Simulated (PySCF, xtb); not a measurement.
C₄H₅, SMILES C=[C]C=C (connectivity only; charge and spin as stated), charge +1, multiplicity 1. The values are those of a single conformer.

Harmonic wavenumbers (cm⁻¹) from GFN2-xTB (xtb) at its own minimum, in rising order: 201, 214, 263, 508, 526, 742, 826, 913, 923, 977, 1065, 1152, 1236, 1341, 1542, 2024, 2954, 2990, 3022, 3069, 3107.

### Question
What does B3LYP-D3(BJ)/def2-SVP run with PySCF give at its own minimum? (An estimate is asked for; the answer gives what the named calculation found.)

### Answer
213, 243, 381, 547, 577, 869, 871, 919, 981, 1101, 1119, 1278, 1290, 1418, 1583, 1973, 3079, 3144, 3163, 3166, 3261. Paired by order, the mean absolute difference is 80 cm⁻¹ and the zero-point energies are 42.3 and 44.6 kcal/mol.
